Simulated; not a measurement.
The numbers below are computed, except where a source is named.
Isoelectronic series with 2 electrons, each ion in its NIST ground configuration. Level of theory: scalar-relativistic Kohn-Sham, LDA (Slater exchange, Perdew-Wang correlation), spin-polarised, spherical densities, finite nucleus; Fermi nuclear charge, rms radius of each element as measured or else 0.836 A^(1/3) + 0.57 fm (a radial shooting solver on a logarithmic mesh with Libxc functionals). Total energies (hartree) and mean radii <r> (bohr):

ion    configuration  E (hartree)       1s
He              [He]     -2.83459   0.9593
Ne8+            [He]    -93.33237   0.1566
Ar16+           [He]   -312.86616  0.08493
Fe24+           [He]   -663.79841  0.05799
Se32+           [He]  -1149.94928  0.04378
Mo40+           [He]  -1776.84262  0.03495
Sn48+           [He]  -2552.03700  0.02890
Ce56+           [He]   -3485.6198  0.02445
Dy64+           [He]   -4590.8974  0.02102
W72+            [He]   -5885.6407  0.01827
Pb80+           [He]   -7393.5642  0.01599
Th88+           [He]   -9146.5929  0.01405
Cf96+           [He]  -11190.7624  0.01235

Cost: 13 timed runs behind this needed 0.02 to 0.04 s of wall time each (median 0.03 s), on one thread (processor not recorded).
